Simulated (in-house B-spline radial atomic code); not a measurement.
## Np91+: 1s2

Computed with an all-electron radial atomic-structure program (B-spline basis): Dirac-Kohn-Sham OLYP, spherical fractional occupations, Fermi nucleus of rms radius 5.74355 fm.

Screening seen three ways: the hydrogenic charge with the same mean radius, Z_r = [3n² - l(l+1)]/(2<r>), the one with the same energy, Z_e = n√(-2ε), and Slater's rules. Values are occupation-weighted means over j. An effective charge above Z reflects the relativistic contraction of the inner shells.

| shell | electrons | ε (eV) | <r> (bohr) | Z_r | Z_e | Slater |
| --- | --- | --- | --- | --- | --- | --- |
| 1s | 2 | -132810 | 0.01337 | 112.16 | 98.80 | 92.70 |

The least bound orbital is 1s1/2 at -132800 eV, and it is also the most diffuse (<r> = 0.01337 bohr).

For the 1s electron the small component carries 13.1 % of the norm, the zero-frequency Breit interaction raises the level by 342 eV, self-energy by 368.5 eV, and vacuum polarisation lowers it by 93.48 eV.

The run behind this took 0.26 s (wall time) on one thread (processor not recorded).
